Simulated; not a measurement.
Pu72+, configuration [Ar] 3d4. All-electron calculation, scalar-relativistic Kohn-Sham, LB94 model potential, spin-polarised, spherical densities, finite nucleus; open shells are filled with parallel spins first (spin-orbit coupling, left out, can overturn this in heavy ions); Fermi nuclear charge, rms radius 5.8948 fm. Program: a radial shooting solver on a logarithmic mesh with Libxc functionals.

Normalised radial functions P(r) = r R(r), r in bohr:

```
   r/bohr * 2p up, o 3s down, + 3d up (the largest magnitude, 4.23, reaches the edge; | marks zero, & curves that meet)
0.0009127                             &   o
 0.001133                             &   o
 0.001406                             &    o
 0.001745                             +*   o
 0.002148                             +*    o
 0.002666                             +*     o
 0.003309                             + *    o
 0.004107                             +  *    o
 0.005097                             +  *    o
 0.006275                             +    * o
 0.007788                             +     *o
 0.009666                             +    o   *
    0.012                             |+ o       *
  0.01489                             o+             *
  0.01848                          o  |+                *
  0.02275                      o      | +                   *
  0.02824                   o         |   +                    *
  0.03505                 o           |     +                    *
  0.04349                  o          |       +                  *
  0.05398                       o     |          +             *
    0.067                             |o             +     *
  0.08249                             |        o     * +
   0.1024                             |        *       o +
   0.1271                             |    *            + o
   0.1577                             | *            + o
   0.1957                             |*        + o
   0.2429                             *    +o
   0.2991                             * &
   0.3712                             *&
   0.4606                             &
```

2p up: eigenvalue -24729 eV, 0 radial nodes, <r> = 0.0516 bohr, 90 % of the charge inside 0.0843 bohr. 3s down: eigenvalue -10942.9 eV, 2 radial nodes at r = 0.0150, 0.0653 bohr, <r> = 0.138 bohr, 90 % of the charge inside 0.201 bohr. 3d up: eigenvalue -8997.9 eV, 0 radial nodes, <r> = 0.126 bohr, 90 % of the charge inside 0.192 bohr.

Cost: the run behind this needed 0.27 s (wall time) on one thread (processor not recorded).
